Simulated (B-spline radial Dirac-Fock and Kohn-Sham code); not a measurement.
**K-line shifts caused by a second vacancy in Mt⁴⁺**

System: the Mt⁴⁺ ion in the configuration [Rn] 5f14 6d5 (predicted ground configuration).

Method: Dirac-Fock (average of configuration) total-energy differences with a finite nucleus, the Breit interaction including its frequency dependence, and self-energy and vacuum-polarisation corrections. Computed with a radial atomic solver. Each two-hole energy is an average over J within one jj subconfiguration, not an observable level; in light atoms, where LS coupling holds, the j-resolved values are not observed lines, and for a K spectator the Kα1 hypersatellite is nearly forbidden. The model has no electron correlation.

Lines without a spectator: Kα2 (K-L2) 142597.0 eV, Kα1 (K-L3) 151771.6 eV, Kβ3 (K-M2) 168214.1 eV, Kβ1 (K-M3) 170433.3 eV. Shifts in eV with one spectator hole (a dash: not computed, or left out as unreliable):

| spectator hole | Kα2 | Kα1 | Kβ3 | Kβ1 |
| --- | --- | --- | --- | --- |
| K (1s) | +1972.8 | +2356.4 | +2633.2 | +2726.8 |
| L2 (2p1/2) | +291.7 | +501.9 | – | +706.0 |
| L3 (2p3/2) | +118.3 | +171.3 | +368.6 | – |
| M2 (3p1/2) | – | +91.8 | +136.8 | +167.2 |
| M3 (3p3/2) | -48.0 | – | +73.5 | +82.3 |
| M4 (3d3/2) | -69.6 | +5.13 | – | – |
| M5 (3d5/2) | -51.4 | +5.86 | – | – |

Run: 110 s of CPU time on 1 thread of Neoverse-N1 (shared host), peak memory 0.67 GiB.
